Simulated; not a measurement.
Q: The mean radii <r> (bohr) of the occupied orbitals of an atom or ion are listed with their occupations. All-electron calculation, Dirac Kohn-Sham, exchange-only PBE, spin-unpolarised, spherical densities, finite nucleus; Fermi nuclear charge, rms radius of each element as measured or else 0.836 A^(1/3) + 0.57 fm. Program: a radial shooting solver on a logarithmic mesh with Libxc functionals.

orbital  occ.      <r>
1s1/2       2  0.01260
2s1/2       2  0.05201
2p1/2       2  0.04175
2p3/2       4  0.05268
3s1/2       2   0.1354
3p1/2       2   0.1266
3p3/2       4   0.1459
3d3/2       4   0.1254
3d5/2       6   0.1310
4s1/2       2   0.2858
4p1/2       2   0.2820
4p3/2       4   0.3153
4d3/2       4   0.3059
4d5/2       6   0.3151
4f5/2       6   0.2908
4f7/2       3   0.2949

Name the element and its charge. Open shells, if any, fill j = l - 1/2 first.

A: Z = 97, berkelium, charge +42: Bk42+ in [Kr] 4d10 4f9. The 1s radius gives Z: for a bare nucleus <r> = (2 gamma + 1)/(2Z) with gamma = sqrt(1 - (Z/c)^2), 0.01244 bohr for Z = 97, and screening makes it slightly larger (0.01260 here). The occupations add up to 55, and the charge is Z minus that.

Cost: the run behind this took 0.12 s of wall time on one thread (processor not recorded).
